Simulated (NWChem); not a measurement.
Species: InH₄OCl; SMILES of its parts O.[Cl][InH2]

```xyz
7

In    -0.4187    -0.5656     0.0534
H     -0.9346    -1.2098     1.5554
H     -0.6946    -0.9606    -1.5987
Cl     0.3553     1.7302     0.2817
O      1.9344    -0.8542     0.1324
H      2.0702     0.1075     0.2510
H      2.3524    -1.0698    -0.7113
```
Atoms are numbered in this order, from 1.

Level: PBE0/def2-SVP with def2 effective core potentials on In (NWChem), optimised geometry, unscaled harmonic frequencies. def2 effective core potentials on In; no spin-orbit coupling.

```json
[
 {"frequency (cm⁻¹)": "148", "IR intensity (km/mol)": "19.2"},
 {"frequency (cm⁻¹)": "261", "IR intensity (km/mol)": "34.2"},
 {"frequency (cm⁻¹)": "278", "IR intensity (km/mol)": "58.5"},
 {"frequency (cm⁻¹)": "302", "IR intensity (km/mol)": "7.2"},
 {"frequency (cm⁻¹)": "335", "IR intensity (km/mol)": "57.1"},
 {"frequency (cm⁻¹)": "403", "IR intensity (km/mol)": "28.9"},
 {"frequency (cm⁻¹)": "526", "IR intensity (km/mol)": "218.5"},
 {"frequency (cm⁻¹)": "575", "IR intensity (km/mol)": "84.4"},
 {"frequency (cm⁻¹)": "599", "IR intensity (km/mol)": "130.5"},
 {"frequency (cm⁻¹)": "708", "IR intensity (km/mol)": "236.8"},
 {"frequency (cm⁻¹)": "1618", "IR intensity (km/mol)": "60.3"},
 {"frequency (cm⁻¹)": "1827", "IR intensity (km/mol)": "140.2"},
 {"frequency (cm⁻¹)": "1851", "IR intensity (km/mol)": "184.1"},
 {"frequency (cm⁻¹)": "3648", "IR intensity (km/mol)": "143.0"},
 {"frequency (cm⁻¹)": "3893", "IR intensity (km/mol)": "130.5"}
]
```

The zero-point energy comes out as 24.3 kcal/mol and the thermal correction to the enthalpy at 298.15 K (with zero-point energy) comes out as 28.7 kcal/mol. The heat capacity Cv is 20.3 cal/(mol K). The entropy at 298.15 K and 1 atm (symmetry number 1) is 79.3 cal/(mol K).

Rigid rotor and harmonic oscillator.
